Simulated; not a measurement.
Reaction (formal exchange of groups at a C–C bond): `C[C](O)([AlH2])[SiH3]` + `C[SiH2]S[SiH2]Cl` → `C[SiH](C)S[SiH2]Cl` + `O[CH]([AlH2])[SiH3]`

Isolated molecules relaxed with PBE0-D4/def2-TZVP; ΔE leaves out vibrations. CBS: MP2 limit from def2 TZ/QZ plus the TZ coupled-cluster correction, frozen cores. DFT in def2-TZVPP. B3LYP here is the variant with VWN-RPA as its local correlation; programs differ in this. Each species was taken in one conformer, which may not be the lowest.

```
             level  ΔE (kJ/mol)  difference from CCSD(T)/CBS
            PBE-D4        -53.5                          0.0
         r2SCAN-D4        -55.5                         -2.0
           PBE0-D4        -54.7                         -1.2
           ωB97X-V        -52.8                          0.7
            B2PLYP        -52.8                          0.7
               PBE        -50.9                          2.6
            r2SCAN        -54.5                         -1.0
              PBE0        -52.1                          1.4
             B3LYP        -52.4                          1.1
     HF/def2-TZVPP        -51.0                          2.5
    MP2/def2-TZVPP        -53.6                         -0.1
SCS-MP2/def2-TZVPP        -51.0                          2.5
   CCSD/def2-TZVPP        -51.8                          1.7
    MP2/def2-QZVPP        -54.8                         -1.3
      HF/CBS(def2)        -51.2                          2.3
    CCSD/CBS(def2)        -53.7                         -0.2
       CCSD(T)/CBS        -53.5                            0
```

Largest T1 diagnostic among the species: 0.012.

The D4 term adds −3.9 kJ/mol with B3LYP and −2.7 kJ/mol with PBE0; it sums over pairs of atoms, weighted by their polarisabilities, and B3LYP, whose exchange is more repulsive, gets the larger term.

CCSD(T)/CBS has its own doubt, a few kJ/mol and more with outer-core shells, so smaller differences from it don't rank the levels.

Wall times of runs on species here (11 to 15 atoms): PBE-D4/def2-TZVPP single point (4 runs), 2 to 11 s each on 2 to 4 threads, plus one NVIDIA H100 GPU for one of the runs; r2SCAN-D4/def2-TZVPP single point (4 runs), 3.4 to 10 s each on 2 to 4 threads, plus one NVIDIA H100 GPU for one of the runs; PBE0-D4/def2-TZVP relaxation (4 runs), 37 to 57 s each on 2 to 4 threads, plus one NVIDIA H100 GPU for one of the runs; PBE0-D4/def2-TZVP vibrational analysis (2 runs), 2.1 to 3.5 min each on 2 to 4 threads. They ran on various AMD EPYC, Arm Neoverse and Intel Xeon processors. The hosts and some GPUs were shared, and the program was a development build.
